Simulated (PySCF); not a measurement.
Steps of a relaxation of [Ce(CO)]3+

[Ce(CO)]3+ (singlet in the valence; each metal's 4f electrons, 1 of them, lie in its core potential, out of spins and levels). PySCF 2.14.0, RKS PBE0, Ce lcecp-1-SVP with ECP47, C def2-SVP, O def2-SVP; non-relativistic Hamiltonian with scalar-relativistic core potentials where named; density fitting; no spin-orbit coupling. Origin of the start: template. Columns: position (Å) and force (eV/Å). Energies are counted from the last step; some of the 7 steps are shown. Forces carry noise of the integration grid, about 0.01 to 0.03 eV/Å.

Run from Python with OMP_NUM_THREADS=2. Where DIIS fails, smearing, a level shift and second-order steps follow.
It took 6.4 s on 2 threads of Arm Neoverse V2 (shared host), from the converged density of the start.

```xyz
3
step 0  E = 0.344 eV
Ce    0.0000    0.0000   -0.5187     0.00    0.00   -2.17
C     0.0000    0.0000    1.9354     0.00    0.00    7.01
O     0.0000    0.0000    3.0854     0.00    0.00   -4.84
```

```xyz
3
step 2  E = 0.045 eV
Ce    0.0000    0.0000   -0.6005     0.00    0.00   -0.79
C     0.0000    0.0000    1.9947     0.00    0.00    0.99
O     0.0000    0.0000    3.1077     0.00    0.00   -0.20
```

```xyz
3
step 4  E = 0.000 eV
Ce    0.0000    0.0000   -0.6730     0.00    0.00   -0.07
C     0.0000    0.0000    2.0316     0.00    0.00    0.11
O     0.0000    0.0000    3.1434     0.00    0.00   -0.03
```

Question: Where does the relaxation end?

Answer: It converges at step 6 in C∞v:
```xyz
3
step 6  E = 0
Ce    0.0000    0.0000   -0.6821
C     0.0000    0.0000    2.0362
O     0.0000    0.0000    3.1478
```

Question: How did the contacts change?

Answer: 
```json
{"contact": "Ce1–C2 (CO)", "start (Å)": "2.454", "end (Å)": "2.718"}
```


An lcecp potential fixes the number of 4f electrons, so in runs with it no electron can move into or out of that shell.
